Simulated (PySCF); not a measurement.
The aim was a calculation of F₄MoO, charge -1, doublet, geometry from GFN2-xTB (such geometries of metal compounds can be far from the true shape) (the multiplicity is a formal guess) (all electrons, no relativity) with PBE0/3-21G (PySCF).

PySCF was given this input:
```python
from pyscf import gto, scf, dft

mol = gto.Mole()
mol.atom = '''
    Mo    0.00171657   -0.11887051    0.10250611
    O     1.05277088   -0.77685335    1.15613724
    F    -1.29992381    0.47094715   -1.00978493
    F     0.44951875    1.77144445    0.36225222
    F     1.24819029    0.30766764   -1.34858105
    F    -1.34159221   -1.30479386    0.49007434
'''
mol.basis = '3-21g'
mol.charge = -1
mol.spin = 1
mol.verbose = 5
mol.build()

mf = dft.UKS(mol)
mf.xc = 'pbe0'
mf.kernel
print('E =', mf.e_tot)
```

It wrote (shortened):

```
                                86.59356          0.600769
                                27.63904          0.410386
[INPUT] 1    0    [3    /1   ]  22.50292          -0.668066
                                19.49171          1.030346
                                4.27818           0.728348
[INPUT] 1    0    [3    /1   ]  4.163021          0.002963
                                1.435305          0.479147
                                0.543782          0.586487
[INPUT] 1    0    [2    /1   ]  0.631801          -0.001079
                                0.073258          1.000313
[INPUT] 1    0    [1    /1   ]  0.028025             1
[INPUT] 2    0    [3    /1   ]  63.78045          0.131739
                                17.37358          0.498532
                                5.230784          0.578178
[INPUT] 2    0    [2    /1   ]  2.270937          0.311264
                                0.754653          0.781034
[INPUT] 2    0    [1    /1   ]  0.235142             1
[INPUT] O
[INPUT] 0    0    [3    /1   ]  322.037           0.0592394
                                48.4308           0.3515
                                10.4206           0.707658
[INPUT] 0    0    [2    /1   ]  7.40294           -0.404453
                                1.5762            1.22156
[INPUT] 0    0    [1    /1   ]  0.373684             1
[INPUT] 1    0    [2    /1   ]  7.40294           0.244586
                                1.5762            0.853955
[INPUT] 1    0    [1    /1   ]  0.373684             1
[INPUT] F
[INPUT] 0    0    [3    /1   ]  413.801           0.0585483
                                62.2446           0.349308
                                13.434            0.709632
[INPUT] 0    0    [2    /1   ]  9.77759           -0.407327
                                2.08617           1.22314
[INPUT] 0    0    [1    /1   ]  0.482383             1
[INPUT] 1    0    [2    /1   ]  9.77759           0.24668
                                2.08617           0.852321
[INPUT] 1    0    [1    /1   ]  0.482383             1

nuclear repulsion = 680.626032704923
number of shells = 39
number of NR pGTOs = 156
number of NR cGTOs = 81
basis = 3-21g
ecp = {}
E = 0
```

### Question
Find the mistake and give the fix.

### Answer
mf.kernel was named but not called. No SCF is run; the script ends without an error and prints an energy of 0. Mend: mf.kernel().
```diff
 mf.xc = 'pbe0'
-mf.kernel
-print('E =', mf.e_tot)
+mf.kernel()
```
The mended run converges to -4430.25096 Eh.
